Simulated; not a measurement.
Si12Ge2H20 nanodot, form with Ge on one chosen set of sites (charge 0, multiplicity 1)

Method: PBE-D3(BJ)/def2-SVP.

| Property | Result |
|---|---|
| HOMO | -6.29 eV |
| dipole moment | 0.13 D |
| LUMO | -1.87 eV |
| HOMO–LUMO gap | 4.42 eV |
| vertical ionisation energy (Delta-SCF) | 7.94 eV |
| total energy | -7636.1361 Ha |

```xyz
34

Ge    -2.0707     0.6849     0.6916
Si    -0.6775    -0.6775     2.0941
Si    -0.6645     2.0602    -0.6871
Ge     0.6849    -2.0707     0.6916
Si     0.6839     0.6839    -2.0408
Si     2.0602    -0.6645    -0.6871
Si    -3.4360    -0.7124    -0.7027
Si    -2.0508    -2.0508    -2.0583
Si    -0.7124    -3.4360    -0.7027
Si    -0.6786    -0.6786    -3.3968
Si     0.6953     0.6953     3.4236
Si     0.6932     3.4142     0.6785
Si     2.0449     2.0449     2.0399
Si     3.4142     0.6931     0.6785
H     -2.9618     1.6024     1.5843
H     -1.5530    -1.5530     2.9602
H     -1.5367     2.9164    -1.5760
H      1.6024    -2.9619     1.5843
H      1.5596     1.5596    -2.9082
H      2.9164    -1.5367    -1.5760
H     -4.3214     0.1487    -1.5690
H     -4.3170    -1.5858     0.1555
H     -2.9125    -2.9125    -2.9534
H      0.1486    -4.3214    -1.5690
H     -1.5859    -4.3170     0.1555
H      0.1867    -1.5424    -4.2813
H     -1.5424     0.1867    -4.2813
H     -0.1565     1.5735     4.3072
H      1.5735    -0.1566     4.3072
H     -0.1719     4.2992     1.5419
H      1.5695     4.2965    -0.1765
H      2.9206     2.9206     2.9067
H      4.2992    -0.1719     1.5419
H      4.2965     1.5695    -0.1765
```
Charge 0, spin multiplicity 1.
